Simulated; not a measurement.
Reactions of C$_{2}$H$_{6}$BrIn (`[CH3][InH][CH2]Br`).

Computed with an electronic-structure code on PBE0-D4/def2-TZVP structures; ΔE is electronic, products minus reactants. CBS: MP2 limit from def2 TZ/QZ plus the TZ coupled-cluster correction, frozen cores. This one scheme is used for every species, atoms too. DFT in def2-TZVPP. B3LYP here is the variant with VWN-RPA as its local correlation; programs differ in this. No spin–orbit coupling; open shells (•) take unrestricted orbitals. Spin–orbit coupling would lower the free atoms: a little for C; clearly for Br; strongly for In. def2 core potentials past Kr. Bonds to Br, In are less sure, by a few kJ/mol each and by 10 to 20 or more in all where they break to atoms, as the def2 sets lack core-valence functions. Scalar relativity is left out up to krypton. Each species was taken in one conformer, which may not be the lowest. Close contacts that the SMILES don't draw, and that count in the energies: Br···In 3.07 Å in `[CH3][InH][CH2]Br`.

```json
{"reaction": "`[CH3][InH][CH2]Br` + CH₃NH₂ → `C[NH][InH][CH3]` + `CBr`", "B2PLYP (kJ/mol)": "-39", "PBE0-D4 (kJ/mol)": "-33", "B3LYP-D4 (kJ/mol)": "-39"}
{"reaction": "`[CH3][InH][CH2]Br` → Br• + `[CH2][InH][CH3]`•", "B2PLYP (kJ/mol)": "296", "PBE0-D4 (kJ/mol)": "308", "B3LYP-D4 (kJ/mol)": "294"}
{"reaction": "`[CH3][InH][CH2]Br` + HCl → `[CH3][InH][CH2]Cl` + HBr", "B2PLYP (kJ/mol)": "16", "PBE0-D4 (kJ/mol)": "15", "B3LYP-D4 (kJ/mol)": "14"}
{"reaction": "`[CH3][InH][CH2]Br` → `[CH2]` (triplet) + `[CH3][InH][Br]`", "B2PLYP (kJ/mol)": "237", "PBE0-D4 (kJ/mol)": "243", "B3LYP-D4 (kJ/mol)": "238"}
{"reaction": "`[CH3][InH][CH2]Br` + `CCO` → `CC[O][InH][CH3]` + `CBr`", "B2PLYP (kJ/mol)": "-62", "PBE0-D4 (kJ/mol)": "-53", "B3LYP-D4 (kJ/mol)": "-64"}
{"reaction": "`[CH3][InH][CH2]Br` + HCl → `[CH3][InH][Cl]` + `CBr`", "B2PLYP (kJ/mol)": "-160", "PBE0-D4 (kJ/mol)": "-157", "B3LYP-D4 (kJ/mol)": "-160"}
{"reaction": "`[CH3][InH][CH2]Br` → Br• + 2 C• + 6 H• + In•", "B2PLYP (kJ/mol)": "3059", "PBE0-D4 (kJ/mol)": "3110", "B3LYP-D4 (kJ/mol)": "3085"}
{"reaction": "`[CH3][InH][CH2]Br` + H₂ → `[CH3][InH2]` + `CBr`", "B2PLYP (kJ/mol)": "-38", "PBE0-D4 (kJ/mol)": "-37", "B3LYP-D4 (kJ/mol)": "-37"}
{"reaction": "`[CH3][InH][CH2]Br` + H–F → `[CH3][InH][CH2]F` + HBr", "B2PLYP (kJ/mol)": "54", "PBE0-D4 (kJ/mol)": "56", "B3LYP-D4 (kJ/mol)": "48"}
{"reaction": "`[CH3][InH][CH2]Br` + `O[SiH3]` → `[CH3][InH][O][SiH3]` + `CBr`", "B2PLYP (kJ/mol)": "-88", "PBE0-D4 (kJ/mol)": "-79", "B3LYP-D4 (kJ/mol)": "-89"}
```

(1) Give the CCSD(T)/CBS values in the same order. (Best estimate.)

Largest T1 diagnostic: 0.015, for In•.

Answers

(1) The calculation gave: -33, 323, 20, 253, -55, -148, 3127, -22, 72, -80 kJ/mol.

Wall-clock times of runs on species here (2 to 14 atoms): PBE0-D4/def2-TZVPP single point (19 runs), 0.05 to 6.5 s each on 2 to 4 threads, plus one NVIDIA H100 GPU for one of the runs; B3LYP-D4/def2-TZVPP single point (19 runs), 0.1 to 9 s each on 2 to 4 threads, plus one NVIDIA H100 GPU for one of the runs; CCSD(T)/def2-TZVPP single point (19 runs), 0.1 s to 4.2 min each on 2 to 4 threads, plus one NVIDIA H100 GPU for 2 of the runs; PBE0-D4/def2-TZVP relaxation (19 runs), 0.15 to 91 s each on 2 to 4 threads, plus one NVIDIA H100 GPU for 2 of the runs; PBE0-D4/def2-TZVP vibrational analysis (16 runs), 0.15 s to 3.2 min each on 2 to 4 threads, plus one NVIDIA H100 GPU for 2 of the runs. They ran on various AMD EPYC, Arm Neoverse and Intel Xeon processors (where recorded). Some hosts and some GPUs were shared with other jobs. The program was a development build.
